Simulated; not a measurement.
Reaction (isomerisation): `C[Si]C(C)C` → `C=C([SiH3])CC`

Gas-phase electronic energies from the program, PBE0-D4/def2-TZVP geometries. CCSD(T)/CBS adds triple-zeta CCSD(T) − MP2 to the extrapolated MP2 energy (def2 sets, frozen cores). Functionals use def2-TZVPP. Each species was taken in one conformer, which may not be the lowest.

| level | ΔE (kJ/mol) | difference from CCSD(T)/CBS |
| --- | --- | --- |
| PBE-D4 | -55.3 | 9.5 |
| r2SCAN-D4 | -69.2 | -4.4 |
| ωB97X-V | -67.3 | -2.5 |
| PBE-QIDH | -63.4 | 1.4 |
| PBE | -57.3 | 7.5 |
| r2SCANh | -68.3 | -3.5 |
| HF/def2-SVP | -86.9 | -22.1 |
| HF/def2-TZVPP | -91.9 | -27.1 |
| CCSD(T)/def2-TZVPP | -64.3 | 0.5 |
| MP2/CBS(def2) | -68.3 | -3.5 |
| CCSD(T)/CBS | -64.8 | 0 |

Q: What do rigid-rotor, harmonic-oscillator terms from PBE0-D4/def2-TZVP frequencies (298.15 K, 1 bar) make of the CCSD(T)/CBS value? (Estimate.)

A: The calculation gave: ΔZPE = -12.6 kJ/mol, ΔH = -79.3 kJ/mol, ΔS = -10 J/(mol·K), ΔG = -76.2 kJ/mol. Modes under 50 cm⁻¹ make the entropy rough.

Largest T1 diagnostic among the species: 0.011.

In def2-TZVPP, CCSD(T) changes the Hartree–Fock value by +27.7 kJ/mol (the triples alone add −0.4 kJ/mol) and MP2 changes it by +24.2 kJ/mol. At CCSD(T), def2-SVP lies −6.4 kJ/mol from the extrapolated value and def2-TZVPP +0.5 kJ/mol.

CCSD(T)/CBS has its own doubt, a few kJ/mol and more with outer-core shells, so smaller differences from it don't rank the levels.

Wall-clock times of runs on species here (15 atoms): PBE-D4/def2-TZVPP single point (2 runs), 2.2 to 3.8 s each; r2SCAN-D4/def2-TZVPP single point (2 runs), 3.4 to 6.5 s each; PBE0-D4/def2-TZVP relaxation (2 runs), 39 to 41 s each; CCSD(T)/def2-TZVPP single point (2 runs), 6 to 18 min each. They ran on 4 threads of Arm Neoverse V1 or Intel Xeon Platinum 8488C. The hosts were shared with other jobs. The program was a development build.
